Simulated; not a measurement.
Ag V, 43 electrons, occupied as [Kr] 4d7.

Method: Dirac Kohn-Sham, BLYP, spin-unpolarised, spherical densities, point nucleus; open shells fill j = l - 1/2 first; computed with a radial shooting solver on a logarithmic mesh with Libxc functionals.

Energy parts (eV):
| part | energy |
|---|---|
| total | -144588.690 |
| kinetic | 151338.056 |
| electron-nucleus | -348200.986 |
| Hartree | 56305.217 |
| exchange-correlation | -4030.977 |

Orbitals (lengths in bohr, moments of r in powers of bohr):
orbital  occ.  eigenvalue (eV)   <1/r>
1s1/2       2        -25377.73   49.44
2s1/2       2        -3785.305   11.39
2p1/2       2        -3522.056   11.37
2p3/2       4        -3346.641   10.68
3s1/2       2        -740.8348   3.983
3p1/2       2        -636.1542   3.890
3p3/2       4        -605.1828   3.722
3d3/2       4        -419.8299   3.559
3d5/2       6        -413.5888   3.516
4s1/2       2        -150.8909   1.542
4p1/2       2        -117.4238   1.428
4p3/2       4        -112.0682   1.377
4d3/2       4         -60.1051   1.108
4d5/2       3         -59.3815   1.095
5s1/2       0         -43.3424  0.5952
5p1/2       0         -35.1121  0.5269
5p3/2       0         -34.2984  0.5143

The highest occupied level is 4d5/2 at -59.382 eV. For comparison, the ionisation energy in NIST's Atomic Spectra Database is 65 eV (theoretical). In exact Kohn-Sham theory the highest level is minus the ionisation energy, but local and semilocal functionals leave it too shallow, through self-interaction and a potential that decays too fast; potentials with the right tail come closer. The density falls to 0.001 e/bohr^3 at r = 2.91 bohr.

Beside tabulated values, note that spin-unpolarised runs miss the spin-polarisation part of the exchange energy of open shells.

Timing: the run behind this took 0.11 s (wall time) on one thread (processor not recorded).
